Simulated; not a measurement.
The numbers below are computed, except where a source is named.
Correlation energies from several functionals, in hartree. Species: Bi4+ [Xe] 4f14 5d10 6s1; Se+ [Ar] 3d10 4s2 4p3; Cd [Kr] 4d10 5s2; Po4+ [Hg]; Cn [Rn] 5f14 6d10 7s2. Level of theory: non-relativistic Kohn-Sham, PBE, spin-polarised, spherical densities, point nucleus (a radial shooting solver on a logarithmic mesh with Libxc functionals). Every spin shell is full or empty, so the densities are truly spherical. Functionals are evaluated on that one density, not self-consistently.

functional     Bi4+      Se+       Cd     Po4+       Cn
PW92        -8.4690  -2.9851  -4.5509  -8.5828  -12.205
VWN5        -8.5036  -2.9995  -4.5708  -8.6174  -12.251
PZ          -8.4762  -2.9793  -4.5491  -8.5912  -12.223
Chachiyo    -8.3800  -2.9397  -4.4898  -8.4932  -12.085
TPSS        -4.9777  -1.5890  -2.5371  -5.0408  -7.4158
revTPSS     -5.0148  -1.6133  -2.5696  -5.0795  -7.4677
r2SCAN      -5.0075  -1.6055  -2.5549  -5.0816  -7.4756
Tao-Mo      -4.8735  -1.5143  -2.4472  -4.9347  -7.2921

Run times: 5 timed runs behind this took 0.2 to 0.4 s of wall time each (median 0.32 s), on one thread (processor not recorded).
